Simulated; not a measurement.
Reactions of `O[Si](O)(O)[O][Ti]([OH])([OH])[OH]`.

Calculated with an electronic-structure code (gas phase, PBE0-D4/def2-TZVP geometries, no zero-point term in ΔE). CCSD(T)/CBS is the MP2 limit (def2-TZVPP, def2-QZVPP) plus CCSD(T) − MP2 in def2-TZVPP, frozen cores. This one scheme is used for every species. Functionals use def2-TZVPP. For Se, Ti outer-core shells are correlated without core-valence functions, which leaves a few kJ/mol of doubt a bond. Scalar relativity is left out up to krypton. One conformer a species, not always the lowest.

| reaction | CCSD(T)/CBS(def2) (kJ/mol) |
| --- | --- |
| `O[Si](O)(O)[O][Ti]([OH])([OH])[OH]` + H₂S → `[OH][Ti]([OH])([OH])[SH]` + orthosilicic acid | ? |
| `O[Si](O)(O)[O][Ti]([OH])([OH])[OH]` + `C[O][Ti]([OH])([O]C)[O]C` → `C[O][Ti]([O]C)([O]C)[O][Si](O)(O)O` + `[OH][Ti]([OH])([OH])[OH]` | -4 |
| `O[Si](O)(O)[O][Ti]([OH])([OH])[OH]` + `O[SiH2]S` → `O[SiH2]S[Si](O)(O)O` + `[OH][Ti]([OH])([OH])[OH]` | 74 |
| `O[Si](O)(O)[O][Ti]([OH])([OH])[OH]` + HCl → `[OH][Ti]([OH])([OH])[Cl]` + orthosilicic acid | ? |
| `O[Si](O)(O)[O][Ti]([OH])([OH])[OH]` + `CCS` → `CCS[Si](O)(O)O` + `[OH][Ti]([OH])([OH])[OH]` | 84 |
| `O[Si](O)(O)[O][Ti]([OH])([OH])[OH]` + H₂O → `[OH][Ti]([OH])([OH])[OH]` + orthosilicic acid | 32 |
| `O[Si](O)(O)[O][Ti]([OH])([OH])[OH]` + dimethylamine → `CN(C)[Si](O)(O)O` + `[OH][Ti]([OH])([OH])[OH]` | 82 |
| `O[Si](O)(O)[O][Ti]([OH])([OH])[OH]` + H₂Se → `O[Si](O)(O)[SeH]` + `[OH][Ti]([OH])([OH])[OH]` | 85 |
| `O[Si](O)(O)[O][Ti]([OH])([OH])[OH]` + NH₃ → `[NH2][Ti]([OH])([OH])[OH]` + orthosilicic acid | ? |
| `O[Si](O)(O)[O][Ti]([OH])([OH])[OH]` + orthosilicic acid → `O[Si](O)(O)[O][Ti]([OH])([OH])[O][Si](O)(O)O` + H₂O | -54 |

Question: Fill in the missing values. (Estimate.)

Answer: The calculation gave: `O[Si](O)(O)[O][Ti]([OH])([OH])[OH]` + H₂S → `[OH][Ti]([OH])([OH])[SH]` + orthosilicic acid: +53.0 kJ/mol; `O[Si](O)(O)[O][Ti]([OH])([OH])[OH]` + HCl → `[OH][Ti]([OH])([OH])[Cl]` + orthosilicic acid: -7.2 kJ/mol; `O[Si](O)(O)[O][Ti]([OH])([OH])[OH]` + NH₃ → `[NH2][Ti]([OH])([OH])[OH]` + orthosilicic acid: +84.2 kJ/mol.

Largest T1 diagnostic: 0.025, for `[OH][Ti]([OH])([OH])[SH]`.

Wall times of runs on species here (2 to 24 atoms): PBE0-D4/def2-TZVPP single point (21 runs), 0.2 to 14 s each on 2 to 11 threads, plus one NVIDIA H100 GPU for 7 of the runs; PBE0-D4/def2-TZVP vibrational analysis (16 runs), 0.8 s to 4.1 min each on 2 to 4 threads, plus one NVIDIA H100 GPU for 2 of the runs. They ran on various AMD EPYC, Arm Neoverse and Intel Xeon processors (where recorded). Some hosts and some GPUs were shared with other jobs. The program was a development build.
